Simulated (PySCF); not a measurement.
PySCF input (HF/def2-TZVPD):

```python
from pyscf import gto, scf, dft

mol = gto.M(
    atom='''
    C    -2.26044247   -0.24252192   -0.05340764
    C    -0.82067744    0.26253588   -0.14936143
    C     0.25189949   -0.73028271    0.27140453
    C     1.80661687   -0.21263278    0.18673843
    O     1.88073195    0.95322808   -0.21320112
    H    -2.41248798   -1.12662500   -0.68090014
    H    -2.99188114    0.51702024   -0.36955268
    H    -2.51031043   -0.53279875    0.97215867
    H    -0.70816362    1.17081772    0.45296133
    H    -0.61206232    0.58579998   -1.17528924
    H     0.11025669   -1.05757532    1.31186212
    H     0.21441439   -1.64505429   -0.33787460
    ''',
    basis='def2-tzvpd',
    charge=-1,
    spin=0,
    verbose=4,
)

mf = scf.RHF(mol).density_fit(auxbasis='def2-universal-jkfit')
mf.conv_tol = 1e-9
mf.max_cycle = 100
mf.max_memory = 1500
mf.kernel()
if not mf.converged:
    mf = mf.newton()
    mf.kernel(mf.make_rdm1())
mf.analyze()
```

Output:

```
PySCF version 2.14.0

[INPUT] verbose = 4
[INPUT] num. atoms = 12
[INPUT] num. electrons = 40
[INPUT] charge = -1
[INPUT] spin (= nelec alpha-beta = 2S) = 0
[INPUT] symmetry False subgroup None
[INPUT] Mole.unit = angstrom
[INPUT] Symbol           X                Y                Z      unit          X                Y                Z       unit  Magmom
[INPUT]  1 C     -2.260442470000  -0.242521920000  -0.053407640000 AA   -4.271617188635  -0.458300008004  -0.100925812559 Bohr   0.0
[INPUT]  2 C     -0.820677440000   0.262535880000  -0.149361430000 AA   -1.550855598209   0.496120911072  -0.282252196273 Bohr   0.0
[INPUT]  3 C      0.251899490000  -0.730282710000   0.271404530000 AA    0.476021047018  -1.380034315405   0.512880230666 Bohr   0.0
[INPUT]  4 C      1.806616870000  -0.212632780000   0.186738430000 AA    3.414011096319  -0.401817719305   0.352884489631 Bohr   0.0
[INPUT]  5 O      1.880731950000   0.953228080000  -0.213201120000 AA    3.554068299219   1.801340005445  -0.402891726251 Bohr   0.0
[INPUT]  6 H     -2.412487980000  -1.126625000000  -0.680900140000 AA   -4.558941561005  -2.129012695088  -1.286714782778 Bohr   0.0
[INPUT]  7 H     -2.991881140000   0.517020240000  -0.369552680000 AA   -5.653835951851   0.977026654457  -0.698353353799 Bohr   0.0
[INPUT]  8 H     -2.510310430000  -0.532798750000   0.972158670000 AA   -4.743799200339  -1.006843717011   1.837113635921 Bohr   0.0
[INPUT]  9 H     -0.708163620000   1.170817720000   0.452961330000 AA   -1.338235293181   2.212524832588   0.855972858719 Bohr   0.0
[INPUT] 10 H     -0.612062320000   0.585799980000  -1.175289240000 AA   -1.156630155966   1.107001525976  -2.220974780748 Bohr   0.0
[INPUT] 11 H      0.110256690000  -1.057575320000   1.311862120000 AA    0.208354947501  -1.998527710899   2.479060119991 Bohr   0.0
[INPUT] 12 H      0.214414390000  -1.645054290000  -0.337874600000 AA    0.405184474266  -3.108702068141  -0.638490458447 Bohr   0.0

nuclear repulsion = 160.853284524333
number of shells = 101
number of NR pGTOs = 340
number of NR cGTOs = 251
basis = def2-tzvpd
ecp = {}

******** <class 'pyscf.df.df_jk.DFRHF'> ********
method = DFRHF
initial guess = minao
damping factor = 0
level_shift factor = 0
DIIS = <class 'pyscf.scf.diis.CDIIS'>
diis_start_cycle = 1
diis_space = 8
diis_damp = 0
SCF conv_tol = 1e-09
SCF conv_tol_grad = None
SCF max_cycles = 100
direct_scf = False
Set gradient conv threshold to 3.16228e-05
Initial guess from minao.
******** <class 'pyscf.df.df.DF'> ********
auxbasis = def2-universal-jkfit
init E= -230.844488876922
  HOMO = -0.130915013330743  LUMO = 0.0254101614134221  gap/eV = 4.25382
cycle= 1 E= -230.295090834406  delta_E= 0.549  |g|= 0.701  |ddm|= 3.36
  HOMO = 0.0294243697379777  LUMO = 0.171884681083185  gap/eV = 3.87654
cycle= 2 E= -230.361442202354  delta_E= -0.0664  |g|= 0.568  |ddm|= 4.32
  HOMO = -0.0375780019280647  LUMO = 0.178163950415978  gap/eV = 5.87064
cycle= 3 E= -230.418381758858  delta_E= -0.0569  |g|= 0.072  |ddm|= 1.25
  HOMO = -0.0569557701747065  LUMO = 0.182145625748316  gap/eV = 6.50628
cycle= 4 E= -230.420654141873  delta_E= -0.00227  |g|= 0.019  |ddm|= 0.341
  HOMO = -0.0518837279562341  LUMO = 0.18133201123339  gap/eV = 6.34612
cycle= 5 E= -230.42084806349  delta_E= -0.000194  |g|= 0.00782  |ddm|= 0.197
  HOMO = -0.0531542938617484  LUMO = 0.181104859802375  gap/eV = 6.37452
cycle= 6 E= -230.420899094905  delta_E= -5.1e-05  |g|= 0.00321  |ddm|= 0.109
[...]
cycle= 11 E= -230.420912465637  delta_E= -8.43e-10  |g|= 8.32e-06  |ddm|= 0.00101
  HOMO = -0.0532461415357695  LUMO = 0.180959265042837  gap/eV = 6.37305
Extra cycle  E= -230.42091246569  delta_E= -5.38e-11  |g|= 4.26e-06  |ddm|= 0.000196
converged SCF energy = -230.42091246569
**** SCF Summaries ****
Total Energy =                        -230.420912465690492
Nuclear Repulsion Energy =             160.853284524333333
One-electron Energy =                 -639.219835107067411
Two-electron Energy =                  247.945638117043558
Two-electron Coulomb Energy =          279.564396895639845
DFT Exchange-Correlation Energy =      -31.618758778596288
HOMO-LUMO gap [eV] =                     6.373053726381510
**** MO energy ****
MO #1   energy= -20.3020728197537  occ= 2
MO #2   energy= -11.0814403143523  occ= 2
MO #3   energy= -11.0548135325108  occ= 2
MO #4   energy= -11.0491475792545  occ= 2
MO #5   energy= -11.0223036004516  occ= 2
MO #6   energy= -1.1240284218856   occ= 2
MO #7   energy= -0.894122172362302 occ= 2
MO #8   energy= -0.768482765912591 occ= 2
MO #9   energy= -0.646665057119865 occ= 2
MO #10  energy= -0.496212589100669 occ= 2
MO #11  energy= -0.469668235919475 occ= 2
MO #12  energy= -0.432322879215139 occ= 2
MO #13  energy= -0.394837326599734 occ= 2
MO #14  energy= -0.382098748532825 occ= 2
MO #15  energy= -0.33506470036974  occ= 2
MO #16  energy= -0.31930937634683  occ= 2
MO #17  energy= -0.307052449475765 occ= 2
MO #18  energy= -0.268381688058218 occ= 2
MO #19  energy= -0.26302510057783  occ= 2
MO #20  energy= -0.0532461415357695 occ= 2
MO #21  energy= 0.180959265042837  occ= 0
MO #22  energy= 0.208342670192309  occ= 0
MO #23  energy= 0.224261320986124  occ= 0
MO #24  energy= 0.246380397375112  occ= 0
MO #25  energy= 0.247530145597071  occ= 0
MO #26  energy= 0.275273291892895  occ= 0
MO #27  energy= 0.2753899609464    occ= 0
MO #28  energy= 0.283089869019942  occ= 0
MO #29  energy= 0.294559883076234  occ= 0
MO #30  energy= 0.299148519313924  occ= 0
MO #31  energy= 0.322920883138877  occ= 0
MO #32  energy= 0.32625441754028   occ= 0
MO #33  energy= 0.349720554864168  occ= 0
MO #34  energy= 0.354750688253629  occ= 0
MO #35  energy= 0.356741707120334  occ= 0
MO #36  energy= 0.380575733153481  occ= 0
MO #37  energy= 0.384456758898419  occ= 0
MO #38  energy= 0.402659560382017  occ= 0
MO #39  energy= 0.412975247487325  occ= 0
MO #40  energy= 0.423436077241151  occ= 0
MO #41  energy= 0.428973845926915  occ= 0
MO #42  energy= 0.437392336586857  occ= 0
MO #43  energy= 0.444060348387773  occ= 0
MO #44  energy= 0.454029725577077  occ= 0
MO #45  energy= 0.477413335107386  occ= 0
MO #46  energy= 0.488845053796151  occ= 0
MO #47  energy= 0.500766184138123  occ= 0
MO #48  energy= 0.502748623469188  occ= 0
MO #49  energy= 0.51042901921075   occ= 0
MO #50  energy= 0.514771602453489  occ= 0
MO #51  energy= 0.524410363258593  occ= 0
MO #52  energy= 0.530144398373929  occ= 0
MO #53  energy= 0.541531280390523  occ= 0
MO #54  energy= 0.545319520751547  occ= 0
MO #55  energy= 0.549424714764545  occ= 0
MO #56  energy= 0.563309187536822  occ= 0
MO #57  energy= 0.575392686366915  occ= 0
MO #58  energy= 0.580328691727664  occ= 0
MO #59  energy= 0.581720967831058  occ= 0
MO #60  energy= 0.58434834825011   occ= 0
MO #61  energy= 0.593570614912477  occ= 0
MO #62  energy= 0.601940416749101  occ= 0
MO #63  energy= 0.611589169622238  occ= 0
MO #64  energy= 0.62663887161197   occ= 0
MO #65  energy= 0.637445216974875  occ= 0
MO #66  energy= 0.643099334958328  occ= 0
MO #67  energy= 0.651579937720244  occ= 0
MO #68  energy= 0.656544703685059  occ= 0
MO #69  energy= 0.657405979955029  occ= 0
MO #70  energy= 0.667878059607152  occ= 0
MO #71  energy= 0.687995476762527  occ= 0
MO #72  energy= 0.688681387105966  occ= 0
MO #73  energy= 0.700449352234545  occ= 0
MO #74  energy= 0.701097229037394  occ= 0
MO #75  energy= 0.719723777063389  occ= 0
MO #76  energy= 0.7257938816596    occ= 0
MO #77  energy= 0.73307679461368   occ= 0
MO #78  energy= 0.746195305725536  occ= 0
MO #79  energy= 0.771502018827862  occ= 0
MO #80  energy= 0.790557789162633  occ= 0
MO #81  energy= 0.801241520170739  occ= 0
MO #82  energy= 0.825849964129326  occ= 0
MO #83  energy= 0.832957467475596  occ= 0
MO #84  energy= 0.845737126955807  occ= 0
MO #85  energy= 0.881208344835428  occ= 0
MO #86  energy= 0.895939671289755  occ= 0
MO #87  energy= 0.901766723309243  occ= 0
MO #88  energy= 0.922054768686193  occ= 0
MO #89  energy= 0.941614986385943  occ= 0
MO #90  energy= 0.951645033237609  occ= 0
MO #91  energy= 0.954059169074159  occ= 0
MO #92  energy= 0.96258300440983   occ= 0
MO #93  energy= 0.97666950929849   occ= 0
MO #94  energy= 0.994314910075745  occ= 0
MO #95  energy= 1.0004401290561    occ= 0
MO #96  energy= 1.0151738417484    occ= 0
MO #97  energy= 1.0168232702208    occ= 0
MO #98  energy= 1.01934657663069   occ= 0
MO #99  energy= 1.03542885792684   occ= 0
MO #100 energy= 1.04775264473148   occ= 0
MO #101 energy= 1.06466844701555   occ= 0
MO #102 energy= 1.06734298360243   occ= 0
MO #103 energy= 1.09695502837703   occ= 0
MO #104 energy= 1.1078821969553    occ= 0
MO #105 energy= 1.1267547570368    occ= 0
MO #106 energy= 1.12895668123098   occ= 0
MO #107 energy= 1.16662611947952   occ= 0
[...]
```
